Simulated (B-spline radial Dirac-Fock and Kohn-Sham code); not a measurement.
**Electron momentum distribution of No⁹⁹⁺: Compton profiles**

System: the No⁹⁹⁺ ion, configuration [He] 2s1.

Method: the impulse approximation on configuration-average Dirac-Fock orbitals. Computed with a B-spline atomic structure program. pz is in atomic units of momentum; subshell profiles are per electron, for a selection of subshells; open shells are spread over both j values by their weights.

```
 pz   J total  J 1s1/2   J 2s1/2
  0   0.03403  0.00621    0.0216
1.4   0.03394  0.00620    0.0215
1.6   0.03391  0.00620    0.0215
1.8   0.03388  0.00620    0.0215
  2   0.03385  0.00620    0.0214
2.5   0.03374  0.00620    0.0213
  3   0.03362  0.00619    0.0212
  4   0.03331  0.00619    0.0209
  5   0.03292  0.00617    0.0206
  7   0.03191  0.00615    0.0196
 10   0.02991  0.00608    0.0177
 15   0.02582  0.00594    0.0139
 20   0.02153  0.00574    0.0101
 30   0.01466  0.00523   0.00421
 40   0.01076  0.00462   0.00152
 60  0.007298  0.00337  0.000551
100  0.003608  0.00159  0.000422
```

J(0) = 0.03403. The 2s1/2 subshell gives the largest part, 64 %.

Mean momentum ⟨p⟩ by subshell (a.u.): 1s1/2 139, 2s1/2 51.4.
